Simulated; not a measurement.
Dispersion coefficients C6 (hartree bohr^6) between ground-configuration atoms and ions, from the Casimir-Polder integral (3/pi) of alpha_A(iw) alpha_B(iw). Calculated with a radial shooting solver on a logarithmic mesh with Libxc functionals: scalar-relativistic Kohn-Sham, LB94 model potential, spin-polarised, spherical densities, finite nucleus; open shells are filled with parallel spins first (spin-orbit coupling, left out, can overturn this in heavy ions); Fermi nuclear charge, rms radius of each element as measured or else 0.836 A^(1/3) + 0.57 fm. Response by self-consistent Sternheimer equations with the Hartree and adiabatic LDA kernel, the relativistic mass of each level held fixed and spin-orbit coupling left out. For heavy and open-shell atoms this level of theory can miss by tens of per cent.

C6,Es,Pa+,Nb,He,O2+,Co,Sg
Es,1052,,,,,,
Pa+,972.1,902.2,,,,,
Nb,877.1,810.2,732.1,,,,
He,32.23,30.89,26.69,1.468,,,
O2+,40.02,38.30,33.04,1.825,2.285,,
Co,554.4,515.0,462.2,17.51,21.68,294.4,
Sg,793.4,743.0,660.5,27.58,34.18,424.3,624.9

Static polarisabilities (bohr^3): Es ([Rn] 5f11 7s2) 83.33, Pa+ ([Rn] 5f2 7s2) 71.34, Nb ([Kr] 4d4 5s1) 71.11, He ([He]) 1.390, O2+ ([He] 2s2 2p2) 1.744, Co ([Ar] 3d7 4s2) 39.65, Sg ([Rn] 5f14 6d4 7s2) 50.82. The combination rule 2 Ca Cb / ((alpha_b/alpha_a) Ca + (alpha_a/alpha_b) Cb) gives 28.51 for Pa+-He, against 30.89 from the integral.

Cost: 7 timed runs behind this needed 0.17 to 9 s of wall time each (median 2.2 s), on one thread (processor not recorded).
